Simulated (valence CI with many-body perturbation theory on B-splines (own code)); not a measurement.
Rf⁹⁹⁺ in three bases

Computed by configuration interaction combined with many-body perturbation theory (CI+MBPT): three valence electrons over a frozen Dirac-Fock core [He], a basis of 9 s, 9 p, 8 d, 6 f, 3 g, 1 h functions for each j, with the one-electron correlation potential Σ1, the two-electron term Σ2, the three-electron term Σ3, Breit, model QED; selected CI, second order for the rest, scaled by the run's own slope (own B-spline code, finite nucleus).

No measured spectrum was set against this ion. As an estimate, large intervals hold to a few tenths of a per cent, small ones and those within an open d or f shell to about a per cent.

The reference run has the lowest level (2s^2 2p1/2) J=1/2 and an ionisation energy of 43378.5 eV. Its largest variational space holds 8436 state functions.

Levels are named by their leading jj configuration (3d3/2^4 stands for four electrons in 3d with j = 3/2), which in mixed levels can hold well under half, so a name can repeat and another be missing. Letters in brackets count levels of one name in rising energy.

Changed runs:
A. basis 6 s, 6 p, 5 d, 3 f, 1 g
B. basis 5 s, 5 p, 4 d, 2 f

Excitation energies of the reference run in × 10³ cm⁻¹, and shifts in cm⁻¹:

```
                     Level  Reference       A        B
        (2s 2p1/2^2) J=1/2     4015.0    -301    -1045
        (2s^2 2p3/2) J=3/2      61502    +503     +330
(2s 2p1/2 2p3/2) J=3/2 [a]      64269    +191     -764
    (2s 2p1/2 2p3/2) J=5/2      64590   +1025     +514
(2s 2p1/2 2p3/2) J=3/2 [b]      65651    +771     +425
    (2s 2p1/2 2p3/2) J=1/2      65682    +716     +136
     (2p1/2^2 2p3/2) J=3/2      69708    -158    -1249
        (2s 2p3/2^2) J=5/2     125966    +910      +15
        (2s 2p3/2^2) J=1/2     127433    +660      -48
        (2s 2p3/2^2) J=3/2     127446    +950     +403
     (2p1/2 2p3/2^2) J=3/2     130494    +495     -729
     (2p1/2 2p3/2^2) J=5/2     130618    +895      +91
    Ionisation energy (eV)    43378.5  +0.078  +0.0012
```

Cost: 3 timed runs behind this took 3.3 to 8.3 s of wall time each, on one thread of Arm Neoverse V2. The hosts were shared, so the times are rough.
